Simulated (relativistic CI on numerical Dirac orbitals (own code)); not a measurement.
## What each ingredient does to the levels of Db LXVII

Base calculation: Dirac-Coulomb-Breit CI, orbitals from a KLI potential per configuration, QED by a radiative potential, unscaled Slater integrals.

Configurations in the expansion (outside the closed core [Ar] 3d10): 4s²4p⁶4d³, 4s²4p⁶4d²4f, 4s²4p⁵4d⁴, 4s4p⁶4d⁴, 4s4p⁶4d³4f, 4s²4p⁶4d4f5s, 4s²4p⁶4d²5s, 4s²4p⁶4d²5p, 4s²4p⁶4d²5d, 4s²4p⁵4d³5s, 4s²4p⁶4d4f², 4s²4p⁶4f³, 4s4p⁶4d4f³, 4s²4p⁶4f²5s, 4s²4p⁶4f²5p, 4s²4p⁶4d5s², 4s²4p⁶4f5s², 4s4p⁶4d4f5s², 4s²4p⁶5s²5p. Double excitations out of closed p, d and f shells are left out; levels of such configurations are missing from the list, as are those of other unlisted configurations, and high levels can miss mixing partners. These lack a partner that the ground configuration has and come out too high: 4s²4p⁶4d²5d, 4s²4p⁵4d³5s.

Variants: (1) P86 correlation estimate; (2) Breit term removed; (3) only the first 3 configurations. Shifts of the energy above 4s²4p⁶4d³ ²D3/2, in eV, for the lowest level and the first level of each name with at least 55 % of one term (blank where a level changes its place among those of its configuration and J or its character, or is not in the variant):

```csv
Level,Base,Δ(1),Δ(2),Δ(3)
4s²4p⁶4d³ ²D3/2,0.000,0.000,0.000,0.000
4s²4p⁶4d³ ⁴F5/2,109.874,0.000,+1.897,-0.295
4s²4p⁶4d³ ⁴P1/2,117.018,0.000,+1.865,+0.112
4s²4p⁶4d³ ⁴F7/2,225.353,0.000,+3.847,-0.402
4s²4p⁶4d³ ²P1/2,233.638,0.000,+3.665,+0.143
4s²4p⁶4d³ ²H11/2,235.571,0.000,+4.456,-0.621
4s²4p⁶4d³ ²F7/2,240.693,0.000,+4.019,+0.043
4s²4p⁶4d²4f ⁴I°9/2,435.755,+2.212,+3.474,-0.833
4s²4p⁵4d⁴ ²K°15/2,511.405,+0.243,+6.290,-0.511
```

At this charge energies of transitions that change n are usually good to better than 1 %, and those within a shell (Δn = 0) to a few per cent.

Ionisation energy from the two ground configurations alone: base 4708.6 eV; P86 correlation estimate 4710.76 eV; Breit term removed 4713.9 eV. The NIST ASD value (theoretical) is 4710 eV.

LS names give the leading component of a level, which can be under half, so a name can repeat, a term be missing and a line seem to break the LS rules.

Cost: 4 timed runs behind this took 0.17 to 1.2 s of wall time each, on one thread of Intel Xeon 6975P-C (Granite Rapids). The hosts were shared, so the times are rough.
